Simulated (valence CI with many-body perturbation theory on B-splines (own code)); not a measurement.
Valence orbitals of Fl91+

Method: relativistic CI+MBPT: five valence electrons over a frozen Dirac-Fock core [Ar], radial functions for each j: 7 s, 7 p, 8 d, 6 f, 4 g, 1 h, with the one-electron correlation potential Σ1 (screened to all orders), the two-electron term Σ2, the three-electron term Σ3, Breit, model QED; selected single and double excitations, second order for the rest (own B-spline code, finite nucleus).

No measured spectrum was set against this ion. As an estimate, large intervals hold to a few tenths of a per cent, small ones and those within an open d or f shell to about a per cent. The list stops below the first excitations out of the core. Only levels of the ground parity were solved; by the run's estimate the other parity begins above the list, which can be wrong where configurations are misplaced. The start configuration was taken from a lighter ion of the sequence.

These are the spectroscopic orbitals of the CI (the correlating ones are not listed), shaped by the core and the other valence electrons. h is the expectation value of the core's Dirac-Fock operator, without the valence repulsion; Σ1 is computed up to l = 3 at one energy for each symmetry, that of its lowest orbital but kept below the first core excitation, so for empty shells it is not the orbital's own correlation shift; Breit and QED include the response of the core.

```tsv
Orbital	h (hartree)	Σ1 (cm⁻¹)	Breit (cm⁻¹)	QED (cm⁻¹)	⟨r⟩ (bohr)
4s1/2	-372.44	-11082	101803	74141	0.1969
5s1/2	-226.54	-4053	47180	35823	0.3247
6s1/2	-152.06	-1998	25193	19781	0.4856
4p1/2	-366.24	-13204	160686	19576	0.1903
5p1/2	-223.49	-4899	76318	9510	0.3194
6p1/2	-150.35	-2453	40166	5268	0.4815
4p3/2	-319.75	-9555	61176	18821	0.2206
5p3/2	-200.8	-3855	30823	9619	0.3573
6p3/2	-137.63	-1990	21161	5494	0.5274
3d3/2	-569.48	-25580	159470	-5274	0.09616
4d3/2	-311.84	-12848	61290	-607	0.2042
5d3/2	-196.94	-5163	30608	-81.8	0.3439
3d5/2	-548.3	-16874	85468	3696	0.1020
4d5/2	-303.3	-10816	33957	2563	0.2113
5d5/2	-192.62	-4203	17057	1467	0.3526
4f5/2	-296.82	-29394	13158	-2378	0.1843
5f5/2	-189.61	-11308	5954	-1129	0.3274
4f7/2	-293.47	-18674	3945	-433	0.1877
5f7/2	-187.83	-7304	2090	-139	0.3314
5g7/2	-186.13		1230	-423	0.2928
5g9/2	-185.21		177	89.6	0.2951
```

Among the shells of the start configuration 3d5, Σ1 is largest in size for 3d3/2, where it is 0.020 % of h.

Lowest root of each symmetry, sizes in configuration state functions:

```
  J  Parity  Roots  Reference  Variational  Second order  Change by selected CI (cm⁻¹)  Change by second order (cm⁻¹)
5/2    even      2         81        23231         66827                        -29110                            -11
```

Cost: the run behind this took 20 s (wall time) on one thread of Arm Neoverse V2. The host was shared with other jobs, which can slow a run.
